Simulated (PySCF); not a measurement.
# Computed properties of Si(OSiH3)(F)(Me)2 (C2H9FOSi2), SMILES F[Si](C)(C)O[SiH3]

C2H9FOSi2, SMILES C[Si](C)(F)O[SiH3]. Geometry optimised at ωB97X-D3(BJ)/def2-SVP. One conformer was computed; it need not be the lowest. All values are computed for the isolated molecule unless a solvent is named; none is compared with measurement here.

**Structure.** All 39 harmonic modes at ωB97X-D3(BJ)/def2-SVP (PySCF) are real, so it is a minimum. With heavy atoms numbered as in [CH3:1][Si:2]([CH3:3])([F:4])[O:5][SiH3:6], the shortest bond between them is Si2–F4 at 1.636 Å and the longest Si2–C3 at 1.858 Å.

**Vibrations.** The strongest infrared lines (harmonic, unscaled, degenerate partners summed) lie at 1007 cm⁻¹ (522 km/mol, H 74 %, Si 17 %), 1099 cm⁻¹ (387 km/mol, O 70 %, Si 17 %, H 13 %), 832 cm⁻¹ (185 km/mol, Si 43 %, H 31 %, C 23 %). The softest mode is at 26 cm⁻¹ and the zero-point energy is 67.7 kcal/mol.

**Electronic structure.** ωB97X/def2-TZVP (PySCF) places the frontier levels at -10.90 and 2.17 eV, a gap of 13.07 eV, and gives a dipole moment of 1.67 D and a mean polarisability of 74.0 bohr³. PBE/def2-TZVP (PySCF) at the same geometry gives -7.08 and -0.67 eV, so its gap is 6.66 eV narrower. An orbital gap is neither the optical nor the fundamental gap.

**Excitations.** TDA-CAM-B3LYP/def2-SVPD (PySCF) has S1 at 7.62 eV (163 nm, f = 0.011, weak); the most intense of the 6 singlets computed lies at 8.69 eV (f = 0.13). T1 (TDA) is at 7.25 eV, 0.37 eV under S1. TDA-PBE/def2-SVPD (PySCF) puts S1 at 6.45 eV. No vertical singlet excitation falls in the visible range (under 3.1 eV).

**NMR.** GIAO shifts at KT2/pcSseg-1 (PySCF) (non-relativistic, atoms alike by connectivity averaged): ¹³C at 0.5 ppm against TMS; ¹H from 0.5 to 5.4 ppm against TMS; ²⁹Si from -36.9 to 14.2 ppm against TMS; ¹⁹F at -177.4 ppm against CFCl3.
